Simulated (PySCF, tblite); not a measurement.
Compound: C₅H₉FGeS.
Numbering: `[CH3:1][S:2][Ge:3]1([F:4])[CH2:5][CH:6]=[CH:7][CH2:8]1` (hydrogens: H9, H10, H11 on C1; H12, H13 on C5; H14 on C6; H15 on C7; H16, H17 on C8)

Jobs on this species (17 atoms, 96 electrons) with PySCF (density fitting) and tblite. Hardware of each: Arm Neoverse V1, one thread, on a shared host. Times come from a shared host and carry two figures at best.

```csv
level and settings,work,basis functions,SCF cycles,wall time
GFN2-xTB,Hessian by finite differences,–,–,–
GFN2-xTB,L-BFGS relaxation,–,–,–
PBE0/pcSseg-1,"shieldings, ring-centre shieldings, charges and field gradients",212,?,?
```

Problem. Fill in the missing figures.

Solution. 
- PBE0/pcSseg-1; shieldings, ring-centre shieldings, charges and field gradients: 47 s, 12 SCF cycles

***

Species: C₄H₁₀GeO₃.
Atom-mapped SMILES: `[CH3:1][O:2][C@@H:3]([O:4][GeH3:5])[C:6]([CH3:7])=[O:8]` (hydrogens: H9, H10, H11 on C1; H12 on C3; H13, H14, H15 on Ge5; H16, H17, H18 on C7)

Jobs on this species (18 atoms, 90 electrons) with PySCF (density fitting) and tblite. Hardware of each: an Arm Neoverse N1 with one thread, shared host. The host was shared with other jobs, so the times are rough.

```csv
level and settings,work,basis functions,SCF cycles,wall time
GFN2-xTB,Hessian by finite differences,–,–,–
PBE0/pcSseg-1,"shieldings, charges and field gradients",210,13,71 s
GFN2-xTB,L-BFGS relaxation,–,–,–
```

Q: Fill in the missing figures.

A: 
